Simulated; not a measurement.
Rf, 104 electrons, occupied as [Rn] 5f14 6d2 7s2.

Calculated with a radial shooting solver on a logarithmic mesh with Libxc functionals: scalar-relativistic Kohn-Sham, TASK exchange with Perdew-Wang LDA correlation, spin-polarised, spherical densities, finite nucleus; open shells are filled with parallel spins first (spin-orbit coupling, left out, can overturn this in heavy ions); meta-GGA in the generalised Kohn-Sham scheme; Fermi nuclear charge, rms radius 5.95 fm (estimated from 0.836 A^(1/3) + 0.57 fm).

Energy parts (eV):
part                       energy
total                 -1046646.57
kinetic                1309199.63
electron-nucleus      -2721859.79
Hartree                 382016.26
exchange-correlation    -16002.68

Orbitals (lengths in bohr, moments of r in powers of bohr):
orbital  occ.  eigenvalue (eV)      <r^2>
1s up       1        -157832.6  0.0001812
1s down     1        -157832.7  0.0001812
2s up       1        -31066.78   0.002662
2s down     1        -31066.74   0.002662
2p up       3        -24479.92   0.002579
2p down     3        -24479.89   0.002579
3s up       1        -8161.491    0.01715
3s down     1        -8161.494    0.01715
3p up       3        -6378.145    0.01952
3p down     3        -6378.150    0.01952
3d up       5        -5115.012    0.01648
3d down     5        -5114.999    0.01648
4s up       1        -2234.271    0.07727
4s down     1        -2234.255    0.07727
4p up       3        -1653.143    0.09395
4p down     3        -1653.127    0.09395
4d up       5        -1169.856     0.1014
4d down     5        -1169.835     0.1014
4f up       7        -693.3207    0.09417
4f down     7        -693.3051    0.09416
5s up       1        -532.7181     0.3104
5s down     1        -532.6858     0.3104
5p up       3        -343.6170     0.4063
5p down     3        -343.6049     0.4064
5d up       5        -173.7025     0.5410
5d down     5        -173.7042     0.5409
5f up       7         -17.9064      1.075
5f down     7         -17.6841      1.045
6s up       1         -81.0890      1.476
6s down     1         -80.8668      1.461
6p up       3         -35.9367      2.446
6p down     3         -34.9580      2.356
6d up       2          -2.4470      8.553
7s up       1          -7.0334      11.40
7s down     1          -5.0203      14.25

The highest occupied level is 6d up at -2.447 eV. For comparison, the ionisation energy in NIST's Atomic Spectra Database is 6.02 eV (theoretical). In exact Kohn-Sham theory the highest level is minus the ionisation energy, but local and semilocal functionals leave it too shallow, through self-interaction and a potential that decays too fast; potentials with the right tail come closer. The spin density at the nucleus is 100.9 e/bohr^3 (1s 2.6, 2s -2.0, 3s 1.5, 4s 0.6, 5s 2.0, 6s -49.5, 7s 145.8). The electron density at the nucleus is 1.964e+07 e/bohr^3 (large components only). The density falls to 0.001 e/bohr^3 at r = 4.96 bohr.

Empty levels of this run are not shown, since the potential may be unsettled where no density lies.

Cost: the calculation behind this needed 0.42 s of wall time on one thread of Arm Neoverse V2. The host was shared with other jobs, which can slow a run.
